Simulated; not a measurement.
All-electron atom: the holmium ion Ho+ in [Kr] 4d10 4f11 5s1.75 5p6 6s1 7s0.25 (fractional occupations, a model configuration). All-electron calculation, scalar-relativistic Kohn-Sham, LDA (Slater exchange, VWN5 correlation), spin-polarised, spherical densities, finite nucleus; open shells are filled with parallel spins first (spin-orbit coupling, left out, can overturn this in heavy ions); Fermi nuclear charge, rms radius 5.2022 fm. Program: a radial shooting solver on a logarithmic mesh with Libxc functionals.

Unscreened Slater integrals over Kohn-Sham orbitals (hartree). They are taken over the spin-up orbitals. Empty in this configuration: 6p.

\begin{tabular}{lr}
integral & value \\ \hline
F0(7s,7s) & 0.11268 \\
F0(7s,6s) & 0.13972 \\
G0(7s,6s) & 0.0084686 \\
F0(7s,4f) & 0.15421 \\
G3(7s,4f) & 0.0025671 \\
F0(7s,5p) & 0.15083 \\
G1(7s,5p) & 0.0047376 \\
F0(7s,6p) & 0.13404 \\
G1(7s,6p) & 0.019464 \\
F0(6s,6s) & 0.25760 \\
F0(6s,4f) & 0.33497 \\
G3(6s,4f) & 0.013071 \\
F0(6s,5p) & 0.31913 \\
G1(6s,5p) & 0.026334 \\
F0(6s,6p) & 0.22194 \\
G1(6s,6p) & 0.13439 \\
F0(4f,4f) & 1.1376 \\
F2(4f,4f) & 0.52582 \\
F4(4f,4f) & 0.32714 \\
F6(4f,4f) & 0.23460 \\
F0(4f,5p) & 0.71806 \\
F2(4f,5p) & 0.24557 \\
G2(4f,5p) & 0.13375 \\
G4(4f,5p) & 0.10132 \\
F0(4f,6p) & 0.26432 \\
F2(4f,6p) & 0.030584 \\
G2(4f,6p) & 0.0084189 \\
G4(4f,6p) & 0.0074777 \\
F0(5p,5p) & 0.59972 \\
F2(5p,5p) & 0.32109 \\
F0(5p,6p) & 0.25454 \\
F2(5p,6p) & 0.055496 \\
G0(5p,6p) & 0.011034 \\
G2(5p,6p) & 0.014583 \\
F0(6p,6p) & 0.19985 \\
F2(6p,6p) & 0.10846 \\
\end{tabular}

Derived for the open shells (J is the average intra-shell exchange parameter used in DFT+U). 4f: F4/F2 = 0.622, F6/F2 = 0.446, J = (286 F2 + 195 F4 + 250 F6)/6435 = 0.04240 hartree.

The calculation behind this needed 0.25 s (wall time) on one thread (processor not recorded).
